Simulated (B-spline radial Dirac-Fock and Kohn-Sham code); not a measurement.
**Magnetic form factor of the 4d shell of Fr⁴⁸⁺**

System: Fr⁴⁸⁺, [Kr] 4d3.

Level of theory: relativistic Hartree-Fock (Dirac-Fock) wave functions, averaged over the configuration; a radial finite-basis atomic code. ⟨j_K⟩ is the integral of the 4d radial density with the spherical Bessel function j_K(4πsr), s = sin θ/λ.

```
s (Å⁻¹)    ⟨j0⟩    ⟨j2⟩    ⟨j4⟩
      0  1.0000  0.0000  0.0000
   0.06  0.9967  0.0013  0.0000
   0.08  0.9941  0.0024  0.0000
    0.1  0.9907  0.0037  0.0000
   0.12  0.9867  0.0053  0.0000
   0.16  0.9764  0.0094  0.0000
    0.2  0.9634  0.0145  0.0001
   0.24  0.9476  0.0207  0.0002
   0.31  0.9140  0.0338  0.0004
   0.38  0.8732  0.0494  0.0009
   0.48  0.8045  0.0750  0.0023
    0.6  0.7098  0.1088  0.0052
   0.75  0.5808  0.1512  0.0116
   0.94  0.4167  0.1972  0.0247
   1.18  0.2348  0.2315  0.0484
   1.47  0.0820  0.2298  0.0822
```

Radial moments of the shell: ⟨r²⟩ = 0.1263, ⟨r⁴⟩ = 0.02322, ⟨r⁶⟩ = 0.005583 in powers of bohr.

Values without a named source are computed, but for edge energies of neutral atoms, which are taken from tables.
